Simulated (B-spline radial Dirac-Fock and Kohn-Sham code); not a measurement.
U⁵⁺ 4d5/2: cross section and angular parameters

System: the U⁵⁺ ion in the configuration [Rn] 5f1; threshold 795.5 eV (orbital energy of the model). Method: Dirac-Hartree-Slater photoionisation with a Latter tail; cross sections with all multipoles, angular parameters from the dipole term and its interference with E2. Computed with a radial B-spline solver.

Input file task.json (cfg lists n, l and occupation; rrms is the nuclear radius in fm):

```json
{"items": [{
  "Z": 92,
  "q": 5,
  "cfg": [[1, 0, 2], [2, 0, 2], [2, 1, 6], [3, 0, 2], [3, 1, 6], [3, 2, 10], [4, 0, 2], [4, 1, 6], [4, 2, 10], [4, 3, 14], [5, 0, 2], [5, 1, 6], [5, 2, 10], [5, 3, 1], [6, 0, 2], [6, 1, 6]],
  "A": 238,
  "rrms": 5.8571,
  "do": "xps",
  "hv": [52.2, 67.6, 70.5, 80, 134.0, 172.0, 173.0, 269.0, 300, 391.0, 400, 448.0, 508.0, 697.0, 720.0, 914.0, 1320.0, 1330.0, 1550.0, 2984.4, 3330.0, 4000, 4160.0, 5414.7, 6000, 6060.0, 7000.0, 8047.8, 10700.0, 12900.0]
}]}
```

Run with: `python xray2_run.py task.json out`

For linearly polarised light dσ/dΩ = σ/(4π) [1 + β P₂(cos θ) + (δ + γ cos²θ) sin θ cos φ], with θ from the polarisation vector and φ the angle between the beam and the projection of the electron momentum on the plane normal to the polarisation.

```tsv
hν (eV)	σ (kb)	β	γ	δ
914	360	-0.120	-0.095	0.173
1320	270	0.751	0.219	0.063
1330	268	0.762	0.217	0.061
1550	220	0.960	0.140	0.028
2984.4	67.9	1.330	-0.043	0.018
3330	53.6	1.350	-0.004	0.023
4000	35.2	1.365	0.106	0.035
4160	32.1	1.366	0.136	0.037
5414.7	16.6	1.350	0.386	0.058
6000	12.7	1.336	0.503	0.068
6060	?	?	?	?
7000	8.33	1.310	0.695	0.084
8047.8	5.62	1.279	0.883	0.101
10700	2.42	1.199	1.291	0.146
12900	1.36	1.137	1.566	0.182
```

Question: Give the values at 6060 eV.

Answer: σ = 12.3 kb, β = 1.335, γ = 0.515, δ = 0.069.
